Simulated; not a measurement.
`C[SiH](O)CF` + HI → `C[SiH](O)I` + fluoromethane  (ligand exchange at the Si–C bond)

Gas-phase electronic energies from the program, PBE0-D4/def2-TZVP geometries. CBS: MP2 limit from def2 TZ/QZ plus the TZ coupled-cluster correction, frozen cores. This one scheme is used for every species. def2 core potentials past Kr. For I outer-core shells are correlated without core-valence functions, which leaves a few kJ/mol of doubt a bond. Each species was taken in one conformer, which may not be the lowest.

```tsv
species	HF/def2-TZVPP energy (Eh)
`C[SiH](O)CF`	-543.22276
HI	-297.24257
`C[SiH](O)I`	-701.40810
`CF`	-139.10222
```

Question: Work out ΔE.

Answer: ΔE = (-701.40810) + (-139.10222) − (-543.22276) − (-297.24257) = -0.04499 Eh = -1.22 eV. CCSD(T)/CBS gives -1.20 eV.

Largest T1 diagnostic among the species: 0.011.

From PBE to PBE0 (25 % exact exchange), in def2-TZVPP and without D4, ΔE moves by −0.05 eV.

Wall times of runs on species here: CCSD(T)/def2-TZVPP single point (4 runs), 0.8 s to 2.5 min each. They ran on 2 to 4 threads of Arm Neoverse V1 or Intel Xeon Platinum 8259CL (where recorded). Some shared hosts; development build.
